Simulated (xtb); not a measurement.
C₄CoO₄ (SMILES [O+]#[C-]->[Co+](<-[C-]#[O+])(<-[C-]#[O+])<-[C-]#[O+]), charge +1, singlet, geometry from GFN2-xTB (such geometries of metal compounds can be far from the true shape) (the multiplicity is a formal guess).

Input for xtb:
```
$ xtb mol.xyz --gfn 2 --chrg 1 --etemp 5000 --json

# file mol.xyz
9

Co     0.00000000    -0.00000000     0.00000000
O      1.04717025     1.06346998    -2.50588683
C      0.64525194     0.65529561    -1.54409307
O     -1.04717025    -1.06346998     2.50588683
C     -0.64525194    -0.65529561     1.54409307
O      0.13814426    -2.70219901    -1.08905436
C      0.08512260    -1.66505794    -0.67106035
O     -0.13814426     2.70219901     1.08905436
C     -0.08512260     1.66505794     0.67106035
```

Question: What is the computed total energy (a free energy at this electronic temperature) (GFN2-xTB in xtb)?

Answer: -27.9381 Eh

Question: What is the computed HOMO-LUMO gap (GFN2-xTB)?

Answer: 1.81 eV
